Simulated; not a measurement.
Reactions of `CS[Si]O`.

Computed with an electronic-structure code on PBE0-D4/def2-TZVP structures; ΔE is electronic, products minus reactants. CCSD(T)/CBS adds triple-zeta CCSD(T) − MP2 to the extrapolated MP2 energy (def2 sets, frozen cores). Small cases extrapolate CCSD(T) itself. Functionals use def2-TZVPP. B3LYP here is the variant with VWN-RPA as its local correlation; programs differ in this. No spin–orbit coupling; open shells (•) take unrestricted orbitals. Spin–orbit coupling would lower the free atoms: a little for C, O, S, Si. For Br outer-core shells are correlated without core-valence functions, so the limit isn't a true one: a few kJ/mol of doubt a bond, and 10 to 20 or more in all where bonds break to atoms. Scalar relativity is left out up to krypton. Each species was taken in one conformer, which may not be the lowest.

```csv
reaction,CCSD(T)/CBS(def2) (eV)
`CS[Si]O` + H₂ → `CS[SiH]` + H₂O,1.06
`CS[Si]O` + `CC(C)(C)S` → `CCC(C)(C)S` + `O[Si]S`,0.01
`CS[Si]O` → `OC1[SiH2]S1`,?
`CS[Si]O` + HBr → `O[Si]Br` + CH₃SH,-0.38
`CS[Si]O` + `O[SiH3]` → `CS[Si]O[SiH3]` + H₂O,-0.11
`CS[Si]O` + H–F → `O[Si]F` + CH₃SH,-0.81
`CS[Si]O` → C• + 4 H• + O• + S• + Si•,?
`CS[Si]O` + H₂S → `CS[Si]S` + H₂O,0.27
`CS[Si]O` + CH₃SH → `CS[Si]SC` + H₂O,?
```

Problem. Fill in the missing values. (An estimate is asked.)

Solution. The calculation gave: `CS[Si]O` → `OC1[SiH2]S1`: +1.79 eV; `CS[Si]O` → C• + 4 H• + O• + S• + Si•: +30.18 eV; `CS[Si]O` + CH₃SH → `CS[Si]SC` + H₂O: +0.49 eV.

Largest T1 diagnostic: 0.016, for `CS[SiH]`.

Extrapolated directly: `CS[Si]O` + H–F → `O[Si]F` + CH₃SH; `CS[Si]O` → C• + 4 H• + O• + S• + Si•; `CS[Si]O` + H₂S → `CS[Si]S` + H₂O.

Wall-clock times of runs on species here (2 to 18 atoms): PBE0-D4/def2-TZVPP single point (18 runs), 0.05 to 9.6 s each on 2 to 4 threads, plus one NVIDIA H100 GPU for one of the runs; PBE0-D4/def2-TZVP vibrational analysis (14 runs), 0.15 s to 5.1 min each on 2 to 4 threads. They ran on various AMD EPYC, Arm Neoverse and Intel Xeon processors (where recorded). Some hosts and some GPUs were shared with other jobs. The program was a development build.
